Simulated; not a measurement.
**Question.** Name a neutral molecule of C, F, N, W and H with LUMO energy (ωB97M-V/def2-TZVPP) between 0.50 and 0.80 eV and size of the dipole moment (PBE/def2-TZVPP) between 1.60 and 1.90 D (PBE0-D4/def2-TZVP geometry).

**Answer.** `[CH3][W](=[NH])(=[NH])[F]` (0.58 eV, 1.87 D). Other molecules can fit too; these were computed, each in one conformer that needn't be the lowest.

Wall time of a run on this molecule: PBE0-D4/def2-TZVP vibrational analysis, 2.7 min. It ran on 4 threads of Arm Neoverse V1. Shared host; development build.
